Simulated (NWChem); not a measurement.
|  | SMILES | formula | geometry optimised at |
|---|---|---|---|
| A | BS | BH3S | PBE0/def2-SVP |
| B | [InH2][SH] | InH3S | PBE0/def2-SVP |
| C | [F][Al]([F])[Cl] | AlClF2 | PBE0/def2-SVP |
| D | [GaH2][SH] | GaH3S | PBE0/def2-SVP |

Question: Rank by lowest singlet excitation energy, lowest first, as NWChem gives it at B3LYP/def2-SVPD, TDA; def2 core potentials past Kr.

Answer: B (4.64 eV), D (5.23 eV), A (6.12 eV), C (6.70 eV)
